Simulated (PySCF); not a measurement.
The PySCF input:
```python
from pyscf import gto, scf, dft

mol = gto.M(
    atom='''
B     0.98106325   -1.05992046   -0.04989976
N     1.37494395    0.29061409    0.18228070
B     0.39244819    1.28444706    0.30957374
N    -0.96506531    1.03622627    0.05511563
B    -1.40209965   -0.30055796   -0.17940997
N    -0.38755264   -1.27096670   -0.32061857
H     1.78919192   -1.90645476   -0.03050713
H     2.35520248    0.48796067    0.32713174
H     0.70048702    2.32894591    0.76549555
H    -1.66024944    1.76742990    0.10891670
H    -2.54768103   -0.52456909   -0.26618943
H    -0.65029188   -2.16427148   -0.72361180
''',
    basis='6-31g*',
    charge=1,
    spin=1,
    verbose=4,
)

mf = dft.UKS(mol)
mf.xc = 'pbe0'
mf.grids.atom_grid = (99, 590)
mf.grids.prune = None
mf.kernel()
```

Q: Predict the number of basis functions from PySCF with PBE0/6-31G*.

A: 96

Q: What is the computed nuclear repulsion energy (PBE0/6-31G*)?

A: 200.0178 Eh

Q: What <S^2> does PBE0/6-31G* give?

A: 0.764

Q: What is the computed HOMO energy (PBE0/6-31G*)?

A: -13.72 eV

Q: Estimate the Mulliken (on the basis functions themselves) charges in atom order that PBE0/6-31G* returns for this input.

A: B1 0.31, N2 -0.55, B3 0.34, N4 -0.55, B5 0.31, N6 -0.45, H7 0.10, H8 0.42, H9 0.10, H10 0.42, H11 0.10, H12 0.44

Q: What is the computed total energy (PBE0/6-31G*)?

A: -241.9867 Eh

These values belong to the state on which the SCF converged, which isn't shown to be the lowest.

Q: Roughly what does it cost on one core?

A: roughly 80 core-seconds.
